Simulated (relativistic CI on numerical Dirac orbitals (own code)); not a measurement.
# One change at a time: Sg⁹²⁺

Base calculation: Dirac-Coulomb-Breit CI, KLI orbitals optimised for each configuration, model QED (radiative potential, 1s self-energy scaled to tabulated hydrogen-like ionisation energies), unscaled Slater integrals.

Configuration list (outside the closed core [Ne]): 3s2.3p2, 3s2.3p.3d, 3s.3p3, 3s2.3d2, 3p4, 3s.3p2.3d, 3p2.3d2, 3s.3p.3d2, 3p3.3d, 3s2.3d.4s, 3s2.3p.4s, 3s2.3d.4p, 3s2.3p.4p, 3s.3p.3d.4s, 3p3.4s, 3s2.3p.4d, 3s.3p.3d.4p, 3s2.3p.4f, 3p3.4p, 3s.3p2.4s, 3p2.3d.4s, 3s.3p2.4p, 3p2.3d.4p, 3s.3p2.4d, 3s2.4s2, 3s.3p2.4f, 3s2.3p.5s, 3s2.4s.4p, 3s2.3p.5p, 3s2.3p.5d, 3s2.4p2, 3s2.3p.5f, 3s2.3p.5g, 3s.3p.4s2, 3s.3p.4s.4p, 3s2.3p.6s. Levels of other configurations are missing.

The lowest level and the first level of each name with at least 55 % of one term (blank where a level has no safe partner in the second run):

```
          Level  Base (eV)  Shift (eV)
   3s2.3p2 3P_0       0.00        0.00
   3s2.3p2 3P_1    2185.87        0.00
   3s2.3p2 1D_2    2198.47        0.00
3s2.3p.3d 3F°_2    2531.70       +0.16
   3s2.3p2 3P_2    4399.81        0.00
   3s2.3p2 1S_0    4432.19        0.00
   3s.3p3 3D°_3    4694.60       +0.08
   3s.3p3 3P°_0    4704.86       +0.09
3s2.3p.3d 3P°_0    4802.37       +0.14
 3s.3p2.3d 5D_0    4998.95       +0.23
3s2.3p.3d 3F°_4    5165.71       +0.16
3s2.3p.3d 3D°_3    5212.72       +0.16
3s2.3p.3d 1P°_1    5231.75       +0.16
 3s.3p2.3d 3G_5    5458.11       +0.23
```

At this charge energies of transitions that change n are usually good to better than 1 %, and those within a shell (Δn = 0) to a few per cent.

(1) One thing was changed in a second run, which moved the levels as shown. Which?
A. P86 correlation estimate
B. configuration mixing switched off
C. Breit term removed
D. QED terms removed

## Answers

(1) A. P86 correlation estimate. A correlation estimate moves all levels of a configuration together before mixing; mixed levels move by a weighted share.

LS names give the leading component of a level, which can be under half, so a name can repeat, a term be missing and a line seem to break the LS rules.

Cost: two timed runs behind this needed 2.5 s of wall time each, on one thread (processor not recorded).
